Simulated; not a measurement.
All-electron atom: Rg I in [Rn] 5f14 6d10 7s1 (a chosen configuration; the ground configuration is not known). All-electron calculation, non-relativistic Kohn-Sham, PBE, spin-polarised, spherical densities, point nucleus; open shells are filled with parallel spins first (spin-orbit coupling, left out, can overturn this in heavy ions); relativity is left out, which matters for an element this heavy. Program: a radial shooting solver on a logarithmic mesh with Libxc functionals.

X-ray form factor f0, the Fourier transform of the density (f0(0) = 111):

| sin(theta)/lambda (1/angstrom) | f0 (electrons) |
|---|---|
| 0.05 | 109.500 |
| 0.1 | 105.627 |
| 0.15 | 100.499 |
| 0.2 | 94.932 |
| 0.25 | 89.400 |
| 0.3 | 84.160 |
| 0.4 | 74.931 |
| 0.5 | 67.313 |
| 0.6 | 60.915 |
| 0.8 | 50.552 |
| 1 | 42.700 |
| 1.25 | 35.782 |
| 1.5 | 30.862 |
| 2 | 23.069 |

Timing: the run behind this needed 0.54 s of wall time on one thread (processor not recorded).
